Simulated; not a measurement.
Reactions of BH8NO2Si2, SMILES `NB(O[SiH3])O[SiH3]`.

Gas-phase electronic energies from the program, PBE0-D4/def2-TZVP geometries. CCSD(T)/CBS adds triple-zeta CCSD(T) − MP2 to the extrapolated MP2 energy (def2 sets, frozen cores). This one scheme is used for every species. Functionals use def2-TZVPP. B3LYP here is the variant with VWN-RPA as its local correlation; programs differ in this. Elements past krypton have def2 core potentials. For Br, Cd outer-core shells are correlated without core-valence functions, which leaves a few kJ/mol of doubt a bond. Scalar relativity is left out up to krypton. One conformer a species, not always the lowest.

```tsv
reaction	HF/CBS(def2) (kJ/mol)	PBE-D4 (kJ/mol)	B3LYP-D4 (kJ/mol)
`NB(O[SiH3])O[SiH3]` + `[NH2][Zn][OH]` → `NB(O)O[SiH3]` + `[NH2][Zn][O][SiH3]`	-26	-10	-11
`NB(O[SiH3])O[SiH3]` + `[OH][Cd][F]` → `[F][Cd][O][SiH3]` + `NB(O)O[SiH3]`	-20	-5	-6
`NB(O[SiH3])O[SiH3]` + `CB(C)S` → `NB(S)O[SiH3]` + `CB(C)O[SiH3]`	23	19	19
`NB(O[SiH3])O[SiH3]` + `OBCl` → `[SiH3]OBCl` + `NB(O)O[SiH3]`	9	12	12
`NB(O[SiH3])O[SiH3]` + CH₃OH → `COB(N)O[SiH3]` + `O[SiH3]`	9	4	7
`NB(O[SiH3])O[SiH3]` + HBr → `NB(Br)O[SiH3]` + `O[SiH3]`	54	31	43
`NB(O[SiH3])O[SiH3]` + `[SiH3]S[SiH2]S` → `[SiH3]S[SiH2]S[SiH3]` + `NB(O)O[SiH3]`	50	11	27
`NB(O[SiH3])O[SiH3]` + H₂ → `[SiH3]OBO[SiH3]` + NH₃	66	78	80
`NB(O[SiH3])O[SiH3]` + H₂O → `OB(O[SiH3])O[SiH3]` + NH₃	-22	-16	-18
`NB(O[SiH3])O[SiH3]` + CH₄ → `CB(O[SiH3])O[SiH3]` + NH₃	118	103	109
```

Problem. Give the CCSD(T)/CBS values in the same order. (An estimate is asked.)

Solution. Computed: -15, -9, 20, 9, 6, 36, 23, 76, -15, 105 kJ/mol.

Largest T1 diagnostic: 0.017, for `[OH][Cd][F]`.

Wall-clock times of runs on species here (2 to 15 atoms): PBE-D4/def2-TZVPP single point (25 runs), 0.1 to 7 s each on 2 to 4 threads, plus one NVIDIA H100 GPU for 4 of the runs; PBE0-D4/def2-TZVP vibrational analysis (20 runs), 0.15 s to 5.7 min each on 2 to 4 threads, plus one NVIDIA H100 GPU for one of the runs. They ran on various AMD EPYC, Arm Neoverse and Intel Xeon processors (where recorded). Some hosts and some GPUs were shared, and the program was a development build.
